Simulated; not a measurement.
Series CuX(NCMe): r2SCAN-D4/def2-TZVP single points on relaxed structures, gas phase. Binding counts from free atoms in the multiplicity of their measured ground term, without zero-point energy. Singlets are spin-restricted. Names give formal oxidation states. A dash marks a value that wasn't run or was left out as unsound. The structures are stationary points that may keep the symmetry of their start. Remarks come from the PBE and PBE0 runs and from stability tests at other levels; not every state was tested. HOMO above LUMO (over both spins in singlets and doublets, within one spin in higher multiplets; at PBE or PBE0), or a gap under 0.15 eV within one spin, warns that the state may not be the lowest or that an electron is smeared out.

(1) Estimate the order by vertical triplet (eV), lowest first.
A. Cu(NCMe)F (C2H3CuFN) (singlet)
B. Cu(NCMe)Cl (C2H3ClCuN) (singlet)
C. Cu(NCMe)H (C2H4CuN) (singlet)
D. Cu(NCMe)(NH2) (C2H5CuN2) (singlet)
E. Cu(NCMe)(OH) (C2H4CuNO) (singlet)
F. Cu(NCMe)(OMe) (C3H6CuNO) (singlet)
G. Cu(NCMe)(OtBu) (C6H12CuNO) (singlet)
H. Cu(NCMe)(SH) (C2H4CuNS) (singlet)
I. Cu(NCMe)(SMe) (C3H6CuNS) (singlet)

(1) I (3.44), D (3.60), G (3.75), F (3.81), H (3.98), E (4.05), C (4.23), A (4.46), B (4.70).

In full:

| species | atoms | state | geometry | HOMO (eV) | LUMO (eV) | gap (eV) | vertical IE (eV) | vertical triplet (eV) | binding per atom (eV) | lowest of the spins relaxed | point group (within 0.1 Å) | remarks |
| --- | --- | --- | --- | --- | --- | --- | --- | --- | --- | --- | --- | --- |
| Cu(NCMe)F (C2H3CuFN) | 8 | singlet | PBE-D4/def2-SVP | -5.46 | -1.70 | 3.76 | 8.92 | 4.46 | 4.11 | – | C3v | – |
| Cu(NCMe)H (C2H4CuN) | 8 | singlet | B3LYP-D4/def2-SVP | -4.74 | -1.38 | 3.35 | 7.95 | 4.23 | 3.86 | – | C3v | – |
| Cu(NCMe)Cl (C2H3ClCuN) | 8 | singlet | B3LYP-D4/def2-SVP | -5.49 | -1.70 | 3.79 | 8.66 | 4.70 | 4.04 | – | C3v | gap within one spin near zero at PBE or PBE0 (+1 doublet), gap within one spin near zero at PBE or PBE0 (triplet) |
| Cu(NCMe)(SH) (C2H4CuNS) | 9 | singlet | PBE-D4/def2-SVP | -4.56 | -1.74 | 2.82 | 7.46 | 3.98 | 3.91 | – | – | – |
| Cu(NCMe)(OH) (C2H4CuNO) | 9 | singlet | r2SCAN-D4/def2-SVP | -4.63 | -1.43 | 3.20 | 7.85 | 4.05 | 4.04 | – | – | gap within one spin near zero at PBE or PBE0 (triplet) |
| Cu(NCMe)(NH2) (C2H5CuN2) | 10 | singlet | PBE-D4/def2-SVP | -4.00 | -1.41 | 2.59 | 6.96 | 3.60 | 3.88 | – | – | gap within one spin near zero at PBE or PBE0 (triplet) |
| Cu(NCMe)(OMe) (C3H6CuNO) | 12 | singlet | r2SCAN-D4/def2-SVP | -4.31 | -1.50 | 2.81 | – | 3.81 | 4.05 | – | – | gap within one spin near zero at PBE or PBE0 (triplet) |
| Cu(NCMe)(SMe) (C3H6CuNS) | 12 | singlet | r2SCAN-D4/def2-SVP | -4.14 | -1.64 | 2.50 | – | 3.44 | 3.97 | – | – | – |
| Cu(NCMe)(N(SiH3)2) (C2H9CuN2Si2) | 16 | singlet | r2SCAN-D4/def2-SVP | -4.93 | -1.77 | 3.16 | 7.35 | – | 3.66 | singlet, of singlet/triplet | – | – |
| Cu(NCMe)(OtBu) (C6H12CuNO) | 21 | singlet | PBE-D4/def2-SVP | -4.45 | -1.61 | 2.84 | – | 3.75 | 4.16 | – | – | – |

The gap (eV) runs from 2.50 (Cu(NCMe)(SMe)) to 3.79 (Cu(NCMe)Cl). The vertical IE (eV) runs from 6.96 (Cu(NCMe)(NH2)) to 8.92 (Cu(NCMe)F). The vertical triplet (eV) runs from 3.44 (Cu(NCMe)(SMe)) to 4.70 (Cu(NCMe)Cl).

Cost: 47 of the runs behind this (inputs of 8 to 21 atoms) took 1.4 s to 2.2 min of wall time each (median 8 s), on 4 threads of various Arm Neoverse and Intel Xeon processors. Among them: B3LYP-D4/def2-SVP relaxation (2 runs, 8 atoms), 6.5 to 11 s each; PBE-D4/def2-SVP relaxation (4 runs, 8 to 21 atoms), 5.5 to 25 s each; r2SCAN-D4/def2-TZVP single point (27 runs, 8 to 21 atoms), 1.6 s to 2.2 min each; r2SCAN-D4/def2-SVP relaxation (4 runs, 9 to 16 atoms), 13 to 28 s each. Launch command of the longest: `dft run in.yaml --threads 4 --pin off --events-out ev --progress --plain --max-ram 3916MiB`. This isn't a like-for-like benchmark. The hosts were shared with other jobs. The program was a development build.
